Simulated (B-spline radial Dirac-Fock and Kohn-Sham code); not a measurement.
## Cf: M5-N45N45 lines in intermediate coupling

System: atomic californium in the configuration [Rn] 5f10 7s2.

Level of theory: Dirac-Fock energy differences between relaxed states, corrected for Breit and QED terms; a radial finite-basis atomic code. The two-hole levels come from diagonalising the Coulomb interaction among the jj configurations; intensities are independent-particle Coulomb rates. Kinetic energies are from the vacuum level. Electron correlation is not included. Open outer shells are spectators and are not coupled to the holes.

| kinetic energy (eV) | J | leading jj holes (weight) | leading LS term (weight) | intensity (%) |
| --- | --- | --- | --- | --- |
| 2205.8 | 0 | N4N4 (0.99) | ³P0 (0.53) | 0.2 |
| 2218.7 | 2 | N4N4 (1.00) | ³F2 (0.63) | 0.5 |
| 2273.3 | 4 | N4N5 (1.00) | ¹G4 (0.85) | 21.4 |
| 2274.1 | 1 | N4N5 (1.00) | ³P1 (1.00) | 6.4 |
| 2276.3 | 2 | N4N5 (1.00) | ³P2 (0.51) | 9.9 |
| 2281.5 | 3 | N4N5 (1.00) | ³F3 (1.00) | 10.4 |
| 2324.6 | 0 | N5N5 (0.99) | ¹S0 (0.53) | 5.6 |
| 2335.5 | 2 | N5N5 (1.00) | ¹D2 (0.49) | 18.9 |
| 2340.1 | 4 | N5N5 (1.00) | ³F4 (0.85) | 26.7 |

The strongest line, by its leading LS label ³F4, lies at 2340.1 eV. The mean weight of the leading component is 1.00 in jj and 0.71 in LS coupling, so jj labels describe these levels better.

Values without a named source are computed, but for edge energies of neutral atoms, which are taken from tables.
